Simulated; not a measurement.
Consider the ligand exchange at a Ge–O bond: `S[SiH2][O][GeH3]` + `CCO` → `CC[O][GeH3]` + `O[SiH2]S`.

Program: an electronic-structure code. Geometries: PBE0-D4/def2-TZVP. ΔE: electronic, gas phase. CCSD(T)/CBS adds triple-zeta CCSD(T) − MP2 to the extrapolated MP2 energy (def2 sets, frozen cores). DFT in def2-TZVPP. B3LYP here is the variant with VWN-RPA as its local correlation; programs differ in this. For Ge outer-core shells are correlated without core-valence functions, which leaves a few kJ/mol of doubt a bond. Scalar relativity is left out up to krypton. One conformer a species, not always the lowest.

```csv
level,ΔE (kJ/mol)
B2PLYP,13.0
B3LYP,11.9
CAM-B3LYP,12.7
RPA@PBE/def2-TZVPP,15.2
```

Question: What does CCSD(T)/CBS give? (Estimate.)

Answer: the program gave: +14.9 kJ/mol. The listed levels differ from it by -1.9, -3.0, -2.2, 0.3 kJ/mol.

Question: What do rigid-rotor, harmonic-oscillator terms from PBE0-D4/def2-TZVP frequencies (298.15 K, 1 bar) make of the CCSD(T)/CBS value? (An estimate is asked.)

Answer: Computed: ΔZPE = -2.3 kJ/mol, ΔH = +12.4 kJ/mol, ΔS = -3 J/(mol·K), ΔG = +13.4 kJ/mol. Modes under 50 cm⁻¹ make the entropy rough.

Largest T1 diagnostic among the species: 0.012.

In def2-TZVPP, CCSD(T) changes the Hartree–Fock value by −3.8 kJ/mol (the triples alone add −0.7 kJ/mol) and MP2 changes it by −4.8 kJ/mol. Leaving LDA and LC-ωPBE aside and taking each functional with its dispersion term where it has one, the values, not all of them listed here, spread over 7.4 kJ/mol, from revPBE-D4 to BHLYP-D4.

CCSD(T)/CBS has its own doubt, a few kJ/mol and more with outer-core shells, so smaller differences from it don't rank the levels.

Wall times of runs on species here (7 to 12 atoms): revPBE-D4/def2-TZVPP single point (4 runs), 1.1 to 3.2 s each; PBE0-D4/def2-TZVPP single point (4 runs), 2 to 4.7 s each; PBE0-D4/def2-TZVP relaxation (4 runs), 14 to 34 s each; PBE0-D4/def2-TZVP vibrational analysis (4 runs), 63 s to 2.9 min each. They ran on 2 to 4 threads of various AMD EPYC, Arm Neoverse and Intel Xeon processors (where recorded). Some hosts were shared, and the program was a development build.
